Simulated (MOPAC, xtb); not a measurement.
Donor–acceptor adduct: BFH2 (SMILES BF) (first 4 atoms) with NH3 (SMILES N); geometry from B3LYP-D3(BJ)/def2-TZVP, rigid monomers moved along the line of their centres of mass till B1···N5 is 1.91 Å.
(charge 0, multiplicity 1):
```xyz
8

B     -0.1265    -0.3731     1.4373
F      0.9369     0.3792     0.9221
H     -1.2210     0.0935     1.2095
H     -0.0257    -1.5662     1.2531
N      0.0086    -0.2256     3.3389
H     -0.0417     0.7578     3.5929
H      0.9158    -0.5813     3.6298
H     -0.7157    -0.7296     3.8425
```

Monomers are frozen at their geometry in the pair; levels with a basis set take the counterpoise correction.

The state reached by AM1, PM6 isn't checked.

Codes used: MOPAC for AM1, PM6 (differences of heats of formation); xtb for the GFN methods. 

Task: One of these levels gives -150.3 kJ/mol for the interaction energy. Which?
A) GFN2-xTB
B) PM6
C) AM1

Result: B, PM6. The others give -124.1 (AM1), -109.5 (GFN2-xTB)
